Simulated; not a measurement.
Saddle point of C₂H₇NSi, closed shell (C₂H₇NSi (CC(=N)[SiH3]) → C₂H₇NSi (C=C(N)[SiH3]); bonds formed: H1–N5; bonds broken: H1–C2), PBE0-D4/def2-TZVP structure:

| atom | x (Å) | y (Å) | z (Å) |
| --- | --- | --- | --- |
| H1 | -0.1604 | 1.7113 | -1.0832 |
| C2 | 1.0642 | 0.8699 | -0.7176 |
| C3 | -0.1167 | 0.2404 | -0.1993 |
| Si4 | -0.2443 | -1.4016 | 0.7182 |
| N5 | -1.1009 | 1.0613 | -0.4808 |
| H6 | 1.4014 | 1.6726 | -0.0604 |
| H7 | 1.8878 | 0.2825 | -1.1176 |
| H8 | 0.3177 | -1.2271 | 2.0816 |
| H9 | -1.6519 | -1.8696 | 0.8188 |
| H10 | 0.5645 | -2.3930 | -0.0328 |
| H11 | -1.9616 | 1.0533 | 0.0731 |

Energies are electronic, without zero-point energy. Barriers and step energies count from the start structure reached by relaxing down the imaginary mode; all methods use the PBE0-D4 structures, on which another method's saddle can fall below an end. Computed with an electronic-structure code (basis: def2-TZVPP, with def2-QZVPP for the basis limit); correlated methods freeze the cores. B3LYP uses VWN-RPA correlation. Extrapolation: Hartree–Fock as exp(−7.88 √X), correlation as X^−2.97.

| method | barrier (kcal/mol) | step energy (kcal/mol) |
| --- | --- | --- |
| SPW92 | 51.43 | -2.83 |
| PBE-D4 | 56.77 | -0.06 |
| BLYP-D4 | 59.93 | 0.44 |
| r2SCAN-D4 | 60.89 | -0.37 |
| B97M-V | 64.52 | 0.81 |
| PBE0-D4 | ? | -0.52 |
| B3LYP-D4 | ? | -0.12 |
| r2SCAN0-D4 | 64.36 | -0.83 |
| BHLYP-D4 | 70.11 | -0.40 |
| CAM-B3LYP-D4 | 65.51 | -0.27 |
| wB97X-V | ? | 0.96 |
| wB97M-V | 64.66 | 0.24 |
| B2PLYP | 64.51 | 0.45 |
| PBE-QIDH | 64.95 | -0.20 |
| RPA on PBE | 65.45 | 2.62 |
| HF | 80.98 | 1.10 |
| MP2 | 63.49 | 0.46 |
| CCSD | 69.09 | 1.44 |
| CCSD(T) | 65.97 | 1.54 |

(1) Fill in the withheld barriers. (An estimate is asked for; the value comes from the calculation.)

No T1 diagnostic of these runs exceeds 0.017.

## Answers

(1) Computed: B3LYP-D4 63.83; wB97X-V 66.51; PBE0-D4 61.96 kcal/mol. Each is the energy of the saddle less that of the start structure, by the same method.

For comparison, the barrier by CCSD(T) at an estimated basis limit (MP2 extrapolated from triple and quadruple zeta, plus CCSD(T) − MP2 in triple zeta) is 65.33 kcal/mol.

For scale, one of the runs: CCSD(T)/def2-TZVPP, 233 basis functions, launched by `dft run in.yaml --threads 4 --pin off --events-out ev --progress --plain --max-ram 9574MiB`. The run took 83 s on 4 CPU threads of an Arm Neoverse V1 (shared host), with 4.1 GiB of host memory at its peak.
